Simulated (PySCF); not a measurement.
A species of formula C9H7ClO2 has this rotational fingerprint, computed with PBE0/pcSseg-1 in PySCF (dipole) on a GFN2-xTB geometry, gas phase:

| Quantity | Value |
| --- | --- |
| Rotational constants | A = 1769, B = 496.8, C = 399.8 MHz |
| Dipole components | \|μa\| = 0.13 D, \|μb\| = 0.86 D, \|μc\| = 0.08 D |
| Inertial defect | -38.82 u·Å² |
| κ | -0.86 |

Question: Which structure is it? (One computed conformer of each.)
A. `[CH3:1][c:2]1[c:3]([CH:4]=[O:5])[cH:6][cH:7][cH:8][c:9]1[C:10](=[O:11])[Cl:12]` with C2–C3–C4–O5 174°, C8–C9–C10–O11 -148°
B. `[CH3:1][c:2]1[cH:3][cH:4][c:5]([CH:6]=[O:7])[cH:8][c:9]1[C:10](=[O:11])[Cl:12]` with C4–C5–C6–O7 -178°, C8–C9–C10–O11 -161°

Answer: A. It is Cc1c(C=O)cccc1C(=O)Cl, an asymmetric top, point group C1. The candidates at the same level (rigid rotor, commonest isotopes):

| SMILES | A (MHz) | B (MHz) | C (MHz) | μa (D) | μb (D) | μc (D) | Δ (u·Å²) | point group | rotor |
| --- | --- | --- | --- | --- | --- | --- | --- | --- | --- |
| Cc1ccc(C=O)cc1C(=O)Cl | 1066 | 673.4 | 418.4 | 1.65 | 4.66 | 0.57 | -16.82 | C1 | asymmetric top |
| Cc1c(C=O)cccc1C(=O)Cl | 1769 | 496.8 | 399.8 | 0.13 | 0.86 | 0.08 | -38.82 | C1 | asymmetric top |

`Cc1ccc(C=O)cc1C(=O)Cl` has A 40 % too low. No structure here is proved a minimum.

Run times: of two timed runs behind this (PBE0/pcSseg-1 NMR shielding; inputs of 19 atoms), the shorter needed 98 s of wall time and the longer 3 min, on one thread of Arm Neoverse N1 (where recorded). Some hosts were shared with other jobs, which can slow a run.
